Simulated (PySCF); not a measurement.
A PySCF script (with the pyscf-properties extension) for the NMR shieldings of `F[B]([GeH3])C1CCCC1`, C5H12BFGe, on a GFN2-xTB geometry:

```python
import basis_set_exchange as bse
import numpy as np
from pyscf import gto, dft
from pyscf.prop import nmr

atoms = """
F     1.891696   -2.047985   -1.452304
B     1.471261   -0.951986   -0.847609
Ge    2.844878    0.143763    0.162563
C    -0.063985   -0.601721   -0.910418
C    -0.391157    0.901634   -1.001406
C    -1.681796    1.125662   -0.189805
C    -2.085291   -0.254635    0.335221
C    -0.768601   -1.021155    0.397624
H     3.364441    1.323674   -0.597344
H     2.359714    0.770054    1.432521
H     4.087154   -0.581686    0.564167
H    -0.569579   -1.124910   -1.729289
H     0.427628    1.486988   -0.572234
H    -0.504821    1.209005   -2.040122
H    -2.469731    1.567249   -0.798275
H    -1.488090    1.800732    0.643479
H    -2.758554   -0.745449   -0.369695
H    -2.582069   -0.202020    1.303100
H    -0.906228   -2.099340    0.466462
H    -0.182018   -0.687198    1.258317
"""
names = dict.fromkeys(["F", "B", "Ge", "C", "H"], "pcSseg-1")
basis = {el: gto.basis.parse(bse.get_basis(n, elements=[el], fmt="nwchem")) for el, n in names.items()}
mol = gto.M(atom=atoms, basis=basis, charge=0, verbose=0)
mf = dft.RKS(mol, xc="PBE0")
mf.grids.level = 2
mf.grids.alignment = dft.numint.BLKSIZE   # the property module wants whole blocks of grid points
mf.conv_tol = 1e-9
mf.kernel()

calc = nmr.RKS(mf)   # GIAO
C = mf.mo_coeff
Co = C[:, mf.mo_occ > 0]
resp = mf.gen_response(singlet=True, hermi=2)
def vind(x):   # induced exchange potential for any number of trial vectors
    d = np.einsum("pi,xij,qj->xpq", C, 2 * x.reshape(-1, C.shape[1], Co.shape[1]), Co, optimize=True)
    return np.einsum("xpq,pi,qj->xij", resp(d - d.transpose(0, 2, 1)), C, Co, optimize=True).ravel()
mo1, _ = nmr.rhf.solve_mo1(calc, with_cphf=vind)
sigma = calc.kernel(mo1)
for i, s in enumerate(sigma):   # ppm
    w = np.linalg.eigvalsh((s + s.T) / 2)
    print("%2d %-2s iso %8.1f  s11 %8.1f  s22 %8.1f  s33 %8.1f" % (i, mol.atom_pure_symbol(i), w.mean(), *w))
```

Task: What are the results?

Result: 
```
 0 F  iso    119.3  s11    -89.2  s22    -10.9  s33    458.0
 1 B  iso     26.2  s11    -53.2  s22     57.2  s33     74.5
 2 Ge iso   1739.1  s11   1687.7  s22   1749.0  s33   1780.5
 3 C  iso    143.3  s11    116.5  s22    151.4  s33    162.0
 4 C  iso    156.5  s11    126.3  s22    168.2  s33    175.0
 5 C  iso    159.2  s11    127.7  s22    174.4  s33    175.4
 6 C  iso    154.0  s11    126.6  s22    161.7  s33    173.8
 7 C  iso    154.7  s11    126.3  s22    165.4  s33    172.5
 8 H  iso     28.7  s11     21.7  s22     24.0  s33     40.3
 9 H  iso     28.7  s11     21.4  s22     25.4  s33     39.1
10 H  iso     29.1  s11     22.3  s22     22.9  s33     41.9
11 H  iso     30.3  s11     26.7  s22     28.2  s33     36.1
12 H  iso     29.9  s11     24.1  s22     28.6  s33     36.9
13 H  iso     29.9  s11     24.8  s22     27.9  s33     37.0
14 H  iso     29.8  s11     24.5  s22     27.5  s33     37.4
15 H  iso     30.0  s11     24.7  s22     28.3  s33     37.0
16 H  iso     30.2  s11     25.2  s22     27.7  s33     37.7
17 H  iso     29.7  s11     25.0  s22     26.8  s33     37.3
18 H  iso     30.2  s11     24.7  s22     28.2  s33     37.8
19 H  iso     30.5  s11     25.4  s22     30.1  s33     35.8
```

These numbers come from an equivalent density-fitted implementation of the same equations, which agrees with the script to about 0.01 ppm for H and up to a few tenths of a ppm for heavy atoms, so last digits may differ.

Relativistic effects, spin–orbit coupling among them, are left out; they matter for Ge and for the light atoms bonded to it.

Size and cost of the density-fitted run: 220 basis functions, 87 s wall time on 1 thread of an Arm Neoverse N1, shared host; peak memory 0.92 GiB.
